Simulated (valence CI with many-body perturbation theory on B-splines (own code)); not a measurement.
E1 transitions of Lr⁸⁸⁺

Method: valence CI with perturbative core correlation (CI+MBPT): five valence electrons over a frozen Dirac-Fock core [Ne], radial functions for each j: 11 s, 11 p, 10 d, 8 f, 5 g, 2 h, with the one-electron correlation potential Σ1 (screened to all orders), the two-electron term Σ2, the three-electron term Σ3, Breit, model QED; selected single and double excitations, second order for the rest, scaled by the run's own slope (own B-spline code, finite nucleus).

No measured spectrum was set against this ion. As an estimate, large intervals hold to a few tenths of a per cent, small ones and those within an open d or f shell to about a per cent. Among the levels kept, up to 3600 cm⁻¹ of a level comes from second order outside the variational space, and about a tenth of that is noise between levels of different J, which matters for small intervals.

Lines 101 to 150 of 574 in falling wavelength, among levels below 5009.5 eV, chosen from the strongest by gf and those to the six lowest levels. Wavelengths and rates use the calculated energies. Electric multipoles are in the length gauge, E1 and E2 with the static RPA response of the core. Weak lines are less certain than strong ones. Lines between different terms over intervals too small for the method are left out, as are lines whose strength nearly cancels. The highest levels of a list are the least certain.

Levels are named by their leading jj configuration (3d3/2^4 stands for four electrons in 3d with j = 3/2), which in mixed levels can hold well under half, so a name can repeat and another be missing. Letters in brackets count levels of one name in rising energy.

| λ vac (Å) | Upper | Lower | A (s⁻¹) | S (a.u.) |
| --- | --- | --- | --- | --- |
| 16.69 | (3s^2 3p3/2 3d3/2 3d5/2) J=5/2 [c] | (3s^2 3p3/2^2 3d3/2) J=3/2 [b] | 2.51e+11 | 3.46e-03 |
| 16.65 | (3s 3p1/2^2 3d3/2 3d5/2) J=5/2 [b] | (3s 3p1/2^2 3p3/2 3d3/2) J=3/2 [b] | 8.22e+11 | 1.12e-02 |
| 16.62 | (3s^2 3p3/2 3d3/2 3d5/2) J=3/2 [b] | (3s^2 3p3/2^2 3d3/2) J=3/2 [b] | 1.33e+12 | 1.21e-02 |
| 16.62 | (3s^2 3p1/2 3p3/2 3d5/2) J=5/2 [a] | (3s^2 3p1/2 3p3/2^2) J=3/2 | 4.18e+11 | 5.69e-03 |
| 16.62 | (3s 3p1/2 3p3/2^2 3d5/2) J=1/2 [c] | (3s 3p1/2 3p3/2^3) J=3/2 [b] | 1.05e+12 | 4.76e-03 |
| 16.61 | (3s^2 3p3/2 3d3/2 3d5/2) J=7/2 [b] | (3s^2 3p3/2^2 3d3/2) J=7/2 | 1.30e+12 | 2.35e-02 |
| 16.61 | (3s 3p1/2^2 3p3/2 3d5/2) J=5/2 | (3s 3p1/2^2 3p3/2^2) J=5/2 | 1.22e+12 | 1.66e-02 |
| 16.61 | (3s 3p1/2^2 3d3/2 3d5/2) J=1/2 | (3s 3p1/2^2 3p3/2 3d3/2) J=1/2 [b] | 1.17e+12 | 5.29e-03 |
| 16.60 | (3s 3p1/2 3p3/2^2 3d5/2) J=5/2 [a] | (3s 3p1/2 3p3/2^3) J=3/2 [a] | 3.70e+11 | 5.01e-03 |
| 16.59 | (3s^2 3p1/2^2 3d5/2) J=5/2 | (3s^2 3p1/2^2 3p3/2) J=3/2 | 1.79e+12 | 2.42e-02 |
| 16.58 | (3s^2 3p1/2 3d3/2 3d5/2) J=5/2 [a] | (3s^2 3p1/2 3p3/2 3d3/2) J=5/2 [a] | 4.51e+11 | 6.09e-03 |
| 16.56 | (3s^2 3p1/2 3p3/2 3d5/2) J=3/2 [b] | (3s^2 3p1/2 3p3/2^2) J=1/2 | 1.76e+12 | 1.58e-02 |
| 16.56 | (3s^2 3p1/2 3d3/2 3d5/2) J=3/2 [b] | (3s^2 3p1/2 3p3/2 3d3/2) J=3/2 [c] | 4.38e+11 | 3.92e-03 |
| 16.53 | (3s 3p1/2^2 3p3/2 3d5/2) J=3/2 [b] | (3s^2 3p1/2 3p3/2 3d3/2) J=1/2 [b] | 6.14e+11 | 5.48e-03 |
| 16.53 | (3s^2 3p1/2 3d3/2 3d5/2) J=7/2 [a] | (3s^2 3p1/2 3p3/2 3d3/2) J=5/2 [a] | 1.47e+12 | 2.63e-02 |
| 16.53 | (3s^2 3p1/2 3d3/2 3d5/2) J=5/2 [b] | (3s^2 3p1/2 3p3/2 3d3/2) J=3/2 [b] | 1.51e+12 | 2.02e-02 |
| 16.52 | (3s 3p1/2^2 3d3/2 3d5/2) J=7/2 [b] | (3s^2 3p1/2 3d3/2^2) J=5/2 | 6.66e+11 | 1.19e-02 |
| 16.50 | (3s 3p1/2 3p3/2^2 3d5/2) J=1/2 [c] | (3s 3p1/2 3p3/2^3) J=1/2 | 1.23e+12 | 5.46e-03 |
| 16.49 | (3s^2 3p1/2 3d3/2 3d5/2) J=9/2 | (3s^2 3p1/2 3p3/2 3d3/2) J=7/2 | 1.84e+12 | 4.08e-02 |
| 16.48 | (3s^2 3p1/2 3p3/2 3d5/2) J=1/2 | (3s^2 3p1/2 3p3/2^2) J=1/2 | 2.20e+12 | 9.70e-03 |
| 16.46 | (3s^2 3p1/2 3p3/2 3d5/2) J=5/2 [b] | (3s^2 3p1/2 3p3/2^2) J=5/2 | 6.26e+11 | 8.27e-03 |
| 16.46 | (3s 3p1/2^2 3d3/2 3d5/2) J=7/2 [a] | (3s 3p1/2^2 3p3/2 3d3/2) J=5/2 [a] | 1.43e+12 | 2.51e-02 |
| 16.46 | (3s 3p1/2^2 3d5/2^2) J=7/2 | (3s 3p1/2^2 3p3/2 3d5/2) J=7/2 [b] | 7.84e+11 | 1.38e-02 |
| 16.46 | (3s^2 3p1/2 3d3/2 3d5/2) J=3/2 [a] | (3s^2 3p1/2 3p3/2 3d3/2) J=3/2 [b] | 9.45e+11 | 8.32e-03 |
| 16.43 | (3s 3p1/2^2 3d5/2^2) J=5/2 | (3s 3p1/2^2 3p3/2 3d5/2) J=3/2 [a] | 3.84e+11 | 5.05e-03 |
| 16.43 | (3s^2 3p3/2 3d3/2 3d5/2) J=3/2 [c] | (3s^2 3p3/2^2 3d3/2) J=3/2 [b] | 7.74e+11 | 6.78e-03 |
| 16.43 | (3s 3p1/2^2 3p3/2 3d5/2) J=1/2 | (3s^2 3p1/2 3p3/2 3d3/2) J=1/2 [a] | 1.61e+12 | 7.05e-03 |
| 16.41 | (3s 3p1/2^2 3d3/2 3d5/2) J=5/2 [a] | (3s 3p1/2^2 3p3/2 3d3/2) J=3/2 [a] | 1.44e+12 | 1.88e-02 |
| 16.40 | (3s^2 3p1/2 3d3/2 3d5/2) J=3/2 [a] | (3s^2 3p1/2 3p3/2 3d3/2) J=1/2 [b] | 4.89e+11 | 4.26e-03 |
| 16.40 | (3s^2 3p3/2 3d3/2 3d5/2) J=1/2 [b] | (3s^2 3p3/2^2 3d3/2) J=3/2 [b] | 1.74e+12 | 7.57e-03 |
| 16.39 | (3s^2 3p1/2 3d3/2 3d5/2) J=3/2 [b] | (3s^2 3p1/2 3p3/2 3d3/2) J=1/2 [c] | 1.36e+12 | 1.19e-02 |
| 16.38 | (3s 3p1/2^2 3p3/2 3d5/2) J=7/2 [a] | (3s 3p1/2^2 3p3/2^2) J=5/2 | 1.89e+12 | 3.29e-02 |
| 16.37 | (3s 3p1/2 3p3/2^2 3d5/2) J=3/2 [a] | (3s 3p1/2 3p3/2^3) J=3/2 [a] | 1.64e+12 | 1.42e-02 |
| 16.36 | (3s 3p1/2 3p3/2^2 3d5/2) J=3/2 [d] | (3s 3p1/2 3p3/2^3) J=3/2 [b] | 2.17e+12 | 1.88e-02 |
| 16.36 | (3s 3p1/2^2 3d3/2 3d5/2) J=3/2 [b] | (3s 3p1/2^2 3p3/2 3d3/2) J=3/2 [b] | 9.03e+11 | 7.81e-03 |
| 16.36 | (3s 3p1/2^2 3p3/2 3d5/2) J=3/2 [b] | (3s^2 3p1/2 3p3/2 3d3/2) J=1/2 [a] | 9.25e+11 | 7.99e-03 |
| 16.33 | (3s 3p1/2 3p3/2^2 3d5/2) J=5/2 [d] | (3s 3p1/2 3p3/2^3) J=5/2 | 1.82e+12 | 2.35e-02 |
| 16.33 | (3s 3p1/2 3p3/2^2 3d5/2) J=5/2 [b] | (3s 3p1/2 3p3/2^3) J=3/2 [a] | 1.62e+12 | 2.10e-02 |
| 16.33 | (3s^2 3p3/2 3d3/2 3d5/2) J=3/2 [b] | (3s^2 3p3/2^2 3d3/2) J=1/2 | 4.59e+11 | 3.95e-03 |
| 16.33 | (3s^2 3p1/2 3d3/2 3d5/2) J=5/2 [a] | (3s^2 3p1/2 3p3/2 3d3/2) J=3/2 [a] | 1.87e+12 | 2.41e-02 |
| 16.33 | (3s^2 3p1/2 3p3/2 3d5/2) J=7/2 [b] | (3s^2 3p1/2 3p3/2^2) J=5/2 | 3.06e+12 | 5.25e-02 |
| 16.32 | (3s^2 3p3/2 3d3/2 3d5/2) J=5/2 [d] | (3s^2 3p3/2^2 3d3/2) J=3/2 [b] | 1.68e+12 | 2.17e-02 |
| 16.29 | (3s 3p1/2^2 3d3/2 3d5/2) J=9/2 | (3s 3p1/2^2 3p3/2 3d3/2) J=7/2 | 1.80e+12 | 3.83e-02 |
| 16.28 | (3s^2 3p3/2^2 3d5/2) J=3/2 | (3s^2 3p3/2^3) J=3/2 | 3.02e+12 | 2.58e-02 |
| 16.28 | (3s^2 3p1/2 3d3/2 3d5/2) J=5/2 [b] | (3s^2 3p1/2 3p3/2 3d3/2) J=5/2 [a] | 4.21e+11 | 5.38e-03 |
| 16.28 | (3s 3p1/2^2 3d5/2^2) J=5/2 | (3s 3p1/2^2 3p3/2 3d5/2) J=7/2 [a] | 3.58e+11 | 4.57e-03 |
| 16.27 | (3s 3p1/2^2 3d3/2 3d5/2) J=3/2 [a] | (3s 3p1/2^2 3p3/2 3d3/2) J=1/2 [a] | 1.30e+12 | 1.11e-02 |
| 16.27 | (3s^2 3p1/2 3d3/2 3d5/2) J=1/2 | (3s^2 3p1/2 3p3/2 3d3/2) J=1/2 [b] | 1.54e+12 | 6.53e-03 |
| 16.26 | (3s^2 3p1/2 3d5/2^2) J=1/2 | (3s^2 3p1/2 3p3/2 3d5/2) J=1/2 | 1.28e+12 | 5.44e-03 |
| 16.24 | (3s^2 3p3/2 3d3/2 3d5/2) J=5/2 [c] | (3s^2 3p3/2^2 3d3/2) J=3/2 [a] | 2.36e+12 | 2.99e-02 |

Time and hardware: the calculation behind this took 2.5 min on one thread of Arm Neoverse V1. The host was shared, so the time is rough.
